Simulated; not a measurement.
Geometry (Å), basis def2-TZVP:
```xyz
3

Sb    -0.15246    -0.12031     0.27599
F     -0.42184     1.47489    -0.75930
F      1.28581    -0.79313    -0.80464
```

Output of a run of the program:

```
WARN dft: RAYON_NUM_THREADS=1 ignored (pool sized by the plan → 1); use --threads N
Functional definition: PBE
integrals: 0.03 GiB planned
695 factors; their error is unknown
mean field: 0.32 GiB planned
mean field evaluation 1: about -11965.1970 eV, gradient 4.0e1 eV
mean field evaluation 2: about -11906.8945 eV, gradient 1.3e2 eV
mean field evaluation 4: about -11969.9622 eV, gradient 3.9e0 eV
mean field evaluation 8: about -11970.0089 eV, gradient 2.2e-1 eV
mean field evaluation 16: about -11970.0090 eV, gradient 9.3e-6 eV
mean field -11970.00898060 eV, -439.8897164734 hartree, gradient 9.4e-6 eV, S^2 0.752214; 0 other end points of the search recorded, 0 dependent functions left out
the calculation of the forces begins
reference -11970.00901642 eV, -439.8897177898 hartree; 21, 20 occupied and 91, 92 virtual orbitals, 695 factors
relax step   1: F+E_penalty+E_count = -11970.00898060 eV  Δ(F+E_penalty+E_count) = +0.000e0 eV  max|allowed force component| = 3.120e-1 eV/Å  Δτ_max = 0.0000 Å  (31 SCF iters, accepted)
these checks for a lower state are left out or cut short: starts, cluster_reference, orbital_swaps, neighbouring_geometries, increment
integrals: 0.03 GiB planned
695 factors; their error is unknown
mean field: 0.32 GiB planned
mean field -11970.01304440 eV, -439.8898658154 hartree, gradient 2.0e-5 eV, S^2 0.752210; 0 other end points of the search recorded, 0 dependent functions left out
the calculation of the forces begins
reference -11970.01308013 eV, -439.8898671284 hartree; 21, 20 occupied and 91, 92 virtual orbitals, 695 factors
relax step   2: F+E_penalty+E_count = -11970.01304440 eV  Δ(F+E_penalty+E_count) = -4.064e-3 eV  max|allowed force component| = 6.073e-2 eV/Å  Δτ_max = 0.0131 Å  (32 SCF iters, accepted)
these checks for a lower state are left out or cut short: starts, cluster_reference, orbital_swaps, neighbouring_geometries, increment
integrals: 0.03 GiB planned
695 factors; their error is unknown
mean field: 0.32 GiB planned
mean field evaluation 32: about -11970.0132 eV, gradient 2.1e-5 eV
mean field -11970.01323291 eV, -439.8898727430 hartree, gradient 2.1e-5 eV, S^2 0.752209; 0 other end points of the search recorded, 0 dependent functions left out
the calculation of the forces begins
reference -11970.01326862 eV, -439.8898740552 hartree; 21, 20 occupied and 91, 92 virtual orbitals, 695 factors
relax step   3: F+E_penalty+E_count = -11970.01323291 eV  Δ(F+E_penalty+E_count) = -1.885e-4 eV  max|allowed force component| = 1.897e-3 eV/Å  Δτ_max = 0.0042 Å  (34 SCF iters, accepted)
integrals: 0.03 GiB planned
695 factors; their error is unknown
mean field: 0.32 GiB planned
mean field -11970.01323291 eV, -439.8898727430 hartree, gradient 2.1e-5 eV, S^2 0.752209; 1 other end points of the search recorded, 0 dependent functions left out
the calculation of the forces begins
reference -11970.01326862 eV, -439.8898740552 hartree; 21, 20 occupied and 91, 92 virtual orbitals, 695 factors
Total energy: -11970.01326862 eV, -439.8898740552 hartree
Atom 0 at    -0.152799    -0.120576     0.276597 Å, force    -0.001048    -0.000827     0.001897 eV/Å
Atom 1 at    -0.432077     1.488837    -0.759330 Å, force     0.000244     0.000785    -0.000941 eV/Å
Atom 2 at     1.296376    -0.806810    -0.805218 Å, force     0.000804     0.000042    -0.000956 eV/Å
Dipole moment:    -0.296192    -0.233728     0.536165 e Å
```

Question: Write an input that produces this run.

Answer: Several could match; the one computed here: 
Input:
```yaml
crystal:
  periodic: [false, false, false]
  atoms:
    - {symbol: Sb, position_ang: [-0.15246409, -0.12031107, 0.27598965]}
    - {symbol: F, position_ang: [-0.42184238, 1.47488843, -0.75930278]}
    - {symbol: F, position_ang: [1.28580557, -0.79312570, -0.80463857]}
basis:
  gaussian:
    orbitals: def2-TZVP
hamiltonian:
  xc: {name: PBE}
magnetization: {spin_polarized: true, initial_magnetization: 1}
relax: {f_tol: 0.003, max_steps: 100}
```
